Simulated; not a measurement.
Species: Pu. Configuration: [Xe] 4f14 5d10 5f6 6s1.5 6p6 7s2 6d0.5 (fractional occupations, a model configuration). All-electron calculation, scalar-relativistic Kohn-Sham, LDA (Slater exchange, VWN5 correlation), spin-polarised, spherical densities, point nucleus; open shells are filled with parallel spins first (spin-orbit coupling, left out, can overturn this in heavy ions). Program: a radial shooting solver on a logarithmic mesh with Libxc functionals.

Radial electron density D(r) = 4 pi r^2 rho(r):

```
   r/bohr * D(r) (the largest magnitude, 186, reaches the edge; | marks zero)
 0.001648 |            *
 0.002269 |                  *
  0.00315 |                         *
 0.004339 |                                *
 0.005975 |                                     *
 0.008228 |                                       *
  0.01142 |                                     *
  0.01573 |                                   *
  0.02166 |                                     *
  0.03007 |                                                *
  0.04141 |                                                      *
  0.05703 |                                               *
  0.07853 |                                           *
    0.109 |                                                    *
   0.1501 |                                           *
   0.2068 |                                *
    0.287 |                                      *
   0.3953 |                        *
   0.5443 |            *
   0.7496 |          *
    1.041 |     *
    1.433 |  *
    1.973 | *
     2.74 |*
    3.773 *
    5.195 *
    7.155 *
    9.932 *
    13.68 *
```

D(r) has 4 maxima, at r = 0.00823, 0.0411, 0.115, 0.282 bohr, and minima at 0.0166, 0.0725, 0.202 bohr, inside which lie 1.83, 10.82, 30.12 electrons.

Timing: the run behind this took 0.53 s of wall time on one thread (processor not recorded).
